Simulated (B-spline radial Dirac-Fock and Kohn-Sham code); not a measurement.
# How the binding energies of Po²⁵⁺ add up

System: Po²⁵⁺, [Kr] 4d10 4f13; nuclear rms radius 5.5628 fm (A = 209).

Method: Dirac-Fock energy differences between relaxed states, corrected for Breit and QED terms. Computed with a B-spline atomic structure program. Correlation and solid-state effects are left out. Energies are counted from the vacuum level.

All terms are in eV, carry their sign (relaxation lowers the binding energy) and add up to the binding energy; ⟨r⟩ is the mean radius of the orbital in the initial state.

```
  subshell  −ε (Koopmans)  relaxation    Gaunt  retardation      QED  binding energy  ⟨r⟩ (bohr)
    K (1s)        94434.1      -82.27  -386.74        36.48  -185.91         93815.6       0.016
   L1 (2s)        17756.6      -44.35   -45.05         3.36   -29.12         17641.4       0.065
L2 (2p1/2)        17067.3      -49.37   -76.71         7.83    -1.19         16947.8       0.053
L3 (2p3/2)        14605.5      -44.97   -50.76        11.47    -3.45         14517.8       0.062
   M1 (3s)         4885.8      -20.25    -8.83         0.65    -6.88          4850.5       0.168
M2 (3p1/2)         4576.0      -21.49   -15.09         1.33    -0.50          4540.3       0.158
M3 (3p3/2)         4014.7      -19.21    -9.68         2.29    -0.93          3987.2       0.175
M4 (3d3/2)         3515.5      -22.25    -6.93         0.69     0.46          3487.5       0.152
M5 (3d5/2)         3397.9      -21.46    -4.91         0.75     0.15          3372.4       0.157
   N1 (4s)         1664.4       -4.62    -2.24         0.19    -1.82          1656.0       0.367
N2 (4p1/2)         1527.9       -4.70    -3.70         0.35    -0.13          1519.7       0.367
N3 (4p3/2)         1383.3       -3.78    -2.27         0.59    -0.24          1377.6       0.398
N4 (4d3/2)         1161.0       -3.94    -1.38         0.15     0.10          1155.9       0.397
N5 (4d5/2)         1133.2       -3.65    -0.91         0.16     0.03          1128.9       0.407
 N6,7 (4f)          841.2       -4.02    -0.10         0.00     0.06           837.1       0.403
```

For the deepest level, K (1s), the Breit terms make up -0.373 % of the binding energy, QED -0.198 % and orbital relaxation -0.088 %.

Spin-orbit splittings: 2p 2430.0 eV, 3p 553.1 eV, 3d 115.1 eV, 4p 142.1 eV, 4d 27.02 eV.

Going to the tabulated ground configuration of the next ion removes an electron from N6,7 (4f), computed at 837.1 eV. NIST lists 800 ± 40 eV as the ionisation energy of this species (theoretical), -37.11 eV from the computed value, within the stated uncertainty.
